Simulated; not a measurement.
Species: Tm3+. Configuration: [Kr] 4d10 4f12 5s2 5p5 6s1 (not the ground configuration).

Calculated with a radial shooting solver on a logarithmic mesh with Libxc functionals: Dirac Kohn-Sham, B86b exchange with PBE correlation, spin-unpolarised, spherical densities, finite nucleus; open shells fill j = l - 1/2 first; Fermi nuclear charge, rms radius 5.2256 fm.

Energy parts (eV):
part                      energy
total                 -369504.06
kinetic                409074.63
electron-nucleus      -913281.60
Hartree                142502.54
exchange-correlation    -7799.63

Orbitals (lengths in bohr, moments of r in powers of bohr; <r^-3> diverges for s and p1/2; r(max) is where P^2 peaks):
orbital  occ.  eigenvalue (eV)   r(max)       <r^4>  <r^-3>      <r>  small-component weight
1s1/2       2        -59247.69  0.01261   8.081e-07       -  0.02001                6.68e-02
2s1/2       2        -10023.33  0.07207   0.0001243       -  0.08430                1.50e-02
2p1/2       2        -9556.678  0.05403  0.00007588       -  0.07007                1.50e-02
2p3/2       4        -8576.357  0.06035   0.0001047   12820  0.07746                1.38e-02
3s1/2       2        -2283.595   0.2035    0.004693       -   0.2205                4.84e-03
3p1/2       2        -2077.981   0.1912    0.004199       -   0.2103                4.78e-03
3p3/2       4        -1870.989   0.2043    0.005333    2814   0.2241                4.42e-03
3d3/2       4        -1519.819   0.1611    0.003727   480.3   0.1973                4.31e-03
3d5/2       6        -1474.588   0.1648    0.004011   418.0   0.2016                4.20e-03
4s1/2       2        -481.7602   0.4647      0.1139       -   0.4975                1.56e-03
4p1/2       2        -398.9992   0.4664      0.1273       -   0.5058                1.48e-03
4p3/2       4        -352.2188   0.4944      0.1621   636.3   0.5375                1.34e-03
4d3/2       4        -215.9345   0.4960      0.2223   93.36   0.5638                1.16e-03
4d5/2       6        -207.4049   0.5050      0.2404   79.78   0.5750                1.12e-03
4f5/2       6         -42.2644   0.4903       1.245   12.53   0.7334                7.13e-04
4f7/2       6         -40.9808   0.4955       1.344   11.98   0.7454                6.97e-04
5s1/2       2         -89.1836    1.079       3.806       -    1.198                3.33e-04
5p1/2       2         -65.7904    1.168       5.967       -    1.325                2.71e-04
5p3/2       3         -59.2820    1.247       7.797   87.58    1.417                2.39e-04
6s1/2       1         -26.2281    2.627       115.6       -    2.850                6.96e-05

The highest occupied level is 6s1/2 at -26.228 eV. The density falls to 0.001 e/bohr^3 at r = 3.91 bohr. The electron density at the nucleus is 9.501e+05 e/bohr^3.

The run behind this took 0.17 s on one thread (processor not recorded).
